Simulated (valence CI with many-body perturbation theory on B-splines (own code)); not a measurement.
# Bk⁹²⁺: calculated level list

Level of theory: relativistic CI+MBPT: three valence electrons over a frozen Dirac-Fock core [He], radial functions for each j: 11 s, 11 p, 10 d, 8 f, 5 g, 2 h, with the one-electron correlation potential Σ1 (screened to all orders), the two-electron term Σ2, the three-electron term Σ3, Breit, model QED; selected single and double excitations, second order for the rest, scaled by the run's own slope (own B-spline code, finite nucleus).

The last digits are not significant, and no measured levels were compared; by estimate large intervals hold to a few tenths of a per cent, small ones and those within an open d or f shell to about a per cent.

Levels 46 to 90 of 201, with energies above the lowest level, (2s^2 2p1/2) J=1/2. "Leading %" is the weight of the configuration and term that name the level; weights of strongly mixed levels are sums over their largest components and can fall short. In the jj column 3d3/2^4 stands for four electrons in 3d with j = 3/2. Lifetimes count E1, E2, E3, M1 and M2 decay at the calculated energies, and are blank where another channel may lead or the interval is too uncertain; long ones can be off by a factor of two.

| No. | Configuration | Term | J | E (Ry) | Leading % | Lifetime | Second component | g | Leading jj |
| --- | --- | --- | --- | --- | --- | --- | --- | --- | --- |
| 46 | 2s.2p.3s | 2P° | 1/2 | 1946.3 | 89 | 588 as | 11 % 2s.2p.3s 4P° | 0.815 | 2s 2p3/2 3s (100 %) |
| 47 | 2s.2p.3p | 2D | 5/2 | 1946.8 | 44 | 578 as | 38 % 2s.2p.3p 4D | 1.269 | 2s 2p3/2 3p1/2 (100 %) |
| 48 | 2s.2p.3p | 4P | 3/2 | 1947.0 | 45 | 1.47 fs | 27 % 2s.2p.3p 4S | 1.588 | 2s 2p3/2 3p1/2 (100 %) |
| 49 | 2s.2p.3s | 2P° | 3/2 | 1947.3 | 82 | 1.10 fs | 17 % 2s.2p.3s 4P° | 1.352 | 2s 2p3/2 3s (100 %) |
| 50 | 2s.2p.3p | 2P | 1/2 | 1956.5 | 46 | 512 as | 22 % 2s.2p.3p 2S | 1.257 | 2s 2p3/2 3p1/2 (99 %) |
| 51 | 2s.2p.3p | 2D | 3/2 | 1956.5 | 60 | 772 as | 19 % 2s.2p.3p 2P | 0.945 | 2s 2p3/2 3p1/2 (99 %) |
| 52 | 2p2.3s | 4P | 3/2 | 1969.4 | 88 | 1.30 fs | 9 % 2p2.3s 2P | 1.625 | 2p1/2 2p3/2 3s (100 %) |
| 53 | 2p2.3s | 2P | 1/2 | 1970.6 | 66 | 660 as | 33 % 2p2.3s 4P | 1.268 | 2p1/2 2p3/2 3s (99 %) |
| 54 | 2p2.3s | 2D | 5/2 | 1970.6 | 66 | 1.19 fs | 34 % 2p2.3s 4P | 1.270 | 2p1/2 2p3/2 3s (100 %) |
| 55 | 2p2.3s | 2D | 3/2 | 1971.5 | 64 | 693 as | 35 % 2p2.3s 2P | 0.913 | 2p1/2 2p3/2 3s (100 %) |
| 56 | 2p2.3p | 4P° | 1/2 | 1976.6 | 50 | 346 as | 28 % 2p2.3p 4D° | 1.712 | 2p1/2 2p3/2 3p1/2 (100 %) |
| 57 | 2p2.3p | 4D° | 3/2 | 1977.0 | 53 | 346 as | 24 % 2p2.3p 2D° | 1.092 | 2p1/2 2p3/2 3p1/2 (100 %) |
| 58 | 2p2.3p | 2F° | 5/2 | 1977.7 | 51 | 347 as | 30 % 2p2.3p 2D° | 1.003 | 2p1/2 2p3/2 3p1/2 (100 %) |
| 59 | 2p2.3p | 2P° | 3/2 | 1983.9 | 44 | 355 as | 23 % 2p2.3p 2D° | 1.269 | 2p1/2 2p3/2 3p1/2 (99 %) |
| 60 | 2s2.4s | 2S | 1/2 | 2039.5 | 98 | 1.28 fs |  | 1.980 | 2s^2 4s (98 %) |
| 61 | 2s2.4p | 2P° | 1/2 | 2043.5 | 98 | 2.26 fs |  | 0.644 | 2s^2 4p1/2 (98 %) |
| 62 | 2s.2p.3p | 4D | 7/2 | 2060.1 | 100 | 22.5 fs |  | 1.375 | 2s 2p3/2 3p3/2 (100 %) |
| 63 | 2s.2p.4s | 4P° | 1/2 | 2060.9 | 78 | 1.21 fs | 21 % 2s.2p.4s 2P° | 2.207 | 2s 2p1/2 4s (100 %) |
| 64 | 2s.2p.3p | 2P | 3/2 | 2061.4 | 55 | 1.02 fs | 32 % 2s.2p.3p 4S | 1.445 | 2s 2p3/2 3p3/2 (100 %) |
| 65 | 2s.2p.3p | 4P | 5/2 | 2063.4 | 53 | 1.11 fs | 42 % 2s.2p.3p 2D | 1.365 | 2s 2p3/2 3p3/2 (100 %) |
| 66 | 2s.2p.4s | 4P° | 3/2 | 2063.7 | 57 | 1.16 fs | 43 % 2s.2p.4s 2P° | 1.490 | 2s 2p1/2 4s (100 %) |
| 67 | 2s.2p.3p | 2S | 1/2 | 2063.9 | 39 | 657 as | 34 % 2s.2p.3p 2P | 1.212 | 2s 2p3/2 3p3/2 (86 %) |
| 68 | 2s.2p.4p | 4D | 1/2 | 2064.5 | 60 | 1.12 fs | 18 % 2s.2p.4p 2P | 0.452 | 2s 2p1/2 4p1/2 (87 %) |
| 69 | 2s.2p.4s | 2P° | 1/2 | 2064.6 | 88 | 1.36 fs | 11 % 2s.2p.4s 4P° | 0.772 | 2s 2p1/2 4s (100 %) |
| 70 | 2s.2p.4p | 4D | 3/2 | 2067.2 | 38 | 871 as | 36 % 2s.2p.4p 2D | 1.045 | 2s 2p1/2 4p1/2 (100 %) |
| 71 | 2s.2p.3d | 4D° | 5/2 | 2067.4 | 43 | 177 as | 23 % 2s.2p.3d 2D° | 1.187 | 2s 2p3/2 3d3/2 (100 %) |
| 72 | 2s.2p.3d | 2F° | 7/2 | 2068.2 | 48 | 189 as | 42 % 2s.2p.3d 4F° | 1.156 | 2s 2p3/2 3d3/2 (100 %) |
| 73 | 2s.2p.3d | 4D° | 3/2 | 2068.2 | 43 | 164 as | 39 % 2s.2p.3d 4P° | 1.279 | 2s 2p3/2 3d3/2 (100 %) |
| 74 | 2s.2p.4p | 4P | 1/2 | 2068.6 | 40 | 1.35 fs | 30 % 2s.2p.4p 2S | 1.718 | 2s 2p1/2 4p1/2 (97 %) |
| 75 | 2s.2p.3d | 4P° | 1/2 | 2069.0 | 81 | 183 as | 16 % 2s.2p.3d 4D° | 2.064 | 2s 2p3/2 3d3/2 (100 %) |
| 76 | 2s.2p.3p | 2D | 5/2 | 2070.8 | 70 | 1.07 fs | 17 % 2s.2p.3p 4D | 1.240 | 2s 2p3/2 3p3/2 (100 %) |
| 77 | 2s.2p.3p | 2P | 3/2 | 2072.8 | 56 | 1.16 fs | 29 % 2s.2p.3p 2D | 1.209 | 2s 2p3/2 3p3/2 (100 %) |
| 78 | 2s.2p.3p | 2S | 1/2 | 2073.5 | 58 | 3.91 fs | 20 % 2s.2p.3p 2P | 1.708 | 2s 2p3/2 3p3/2 (98 %) |
| 79 | 2s.2p.3d | 2D° | 3/2 | 2077.4 | 61 | 162 as | 13 % 2s.2p.3d 4F° | 0.881 | 2s 2p3/2 3d3/2 (99 %) |
| 80 | 2s.2p.3d | 2F° | 5/2 | 2077.5 | 67 | 183 as | 16 % 2s.2p.3d 4F° | 0.905 | 2s 2p3/2 3d3/2 (99 %) |
| 81 | 2s.2p.3d | 2P° | 1/2 | 2078.8 | 72 | 158 as | 23 % 2s.2p.3d 4D° | 0.595 | 2s 2p3/2 3d3/2 (100 %) |
| 82 | 2s2.4p | 2P° | 3/2 | 2091.5 | 98 | 4.77 fs |  | 1.317 | 2s^2 4p3/2 (98 %) |
| 83 | 2p2.3p | 4D° | 5/2 | 2092.7 | 51 | 743 as | 34 % 2p2.3p 4P° | 1.383 | 2p1/2 2p3/2 3p3/2 (98 %) |
| 84 | 2s.2p.3d | 4F° | 9/2 | 2092.8 | 100 | 385 fs |  | 1.287 | 2s 2p3/2 3d5/2 (100 %) |
| 85 | 2p2.3p | 2P° | 1/2 | 2093.0 | 38 | 781 as | 29 % 2p2.3p 4P° | 1.522 | 2p1/2 2p3/2 3p3/2 (98 %) |
| 86 | 2p2.3p | 2D° | 3/2 | 2093.2 | 49 | 764 as | 17 % 2p2.3p 2P° | 1.075 | 2p1/2 2p3/2 3p3/2 (92 %) |
| 87 | 2p2.3p | 2F° | 7/2 | 2093.4 | 60 | 696 as | 31 % 2p2.3p 4D° | 1.188 | 2p1/2 2p3/2 3p3/2 (92 %) |
| 88 | 2s2.4d | 2D | 3/2 | 2093.7 | 98 | 393 as |  | 0.784 | 2s^2 4d3/2 (98 %) |
| 89 | 2s.2p.3d | 2D° | 5/2 | 2095.2 | 34 | 257 as | 26 % 2s.2p.3d 4P° | 1.264 | 2s 2p3/2 3d5/2 (82 %) |
| 90 | 2s.2p.3d | 4D° | 7/2 | 2096.1 | 55 | 155 as | 32 % 2s.2p.3d 2F° | 1.264 | 2s 2p3/2 3d5/2 (92 %) |

The calculation behind this took 1.8 min of wall time on one thread of Intel Xeon Platinum 8259CL (Skylake/Cascade Lake). The host was shared, so the time is rough.
